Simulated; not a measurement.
Isolated molecules relaxed with PBE0-D4/def2-TZVP; ΔE leaves out vibrations. CBS: MP2 limit from def2 TZ/QZ plus the TZ coupled-cluster correction, frozen cores. This one scheme is used for every species. Functionals use def2-TZVPP. B3LYP here is the variant with VWN-RPA as its local correlation; programs differ in this. Scalar relativity is left out up to krypton. Each species was taken in one conformer, which may not be the lowest.

`CO[CH2][ZnH]` + `[F][AlH][O][SiH3]` → `[SiH3][O][ZnH]` + `CO[CH2][AlH][F]`  (redistribution)

| level | ΔE (kcal/mol) |
| --- | --- |
| r2SCAN-D4 | 18.2 |
| ωB97M-V | 18.7 |
| PBE | 17.3 |
| r2SCAN | 18.3 |
| B3LYP | 19.3 |
| SCS-MP2/def2-TZVPP | 19.5 |
| MP2/def2-QZVPP | 19.4 |
| SCS-MP2/def2-QZVPP | 19.2 |

Q: What does CCSD(T)/CBS give? (Estimate.)

A: The calculation gave: +18.6 kcal/mol. The listed levels differ from it by -0.4, 0.1, -1.3, -0.3, 0.7, 0.9, 0.8, 0.6 kcal/mol.

Largest T1 diagnostic among the species: 0.016.

From PBE to PBE0 (25 % exact exchange), in def2-TZVPP and without D4, ΔE moves by +0.9 kcal/mol.

CCSD(T)/CBS has its own doubt, a few kJ/mol, so smaller differences from it don't rank the levels.

Wall times of runs on species here (7 to 11 atoms): PBE0-D4/def2-TZVPP single point (4 runs), 1.2 to 3.8 s each; PBE0-D4/def2-TZVP vibrational analysis (3 runs), 38 to 98 s each. They ran on 2 to 4 threads of various AMD EPYC and Arm Neoverse processors (where recorded). Some hosts were shared with other jobs. The program was a development build.
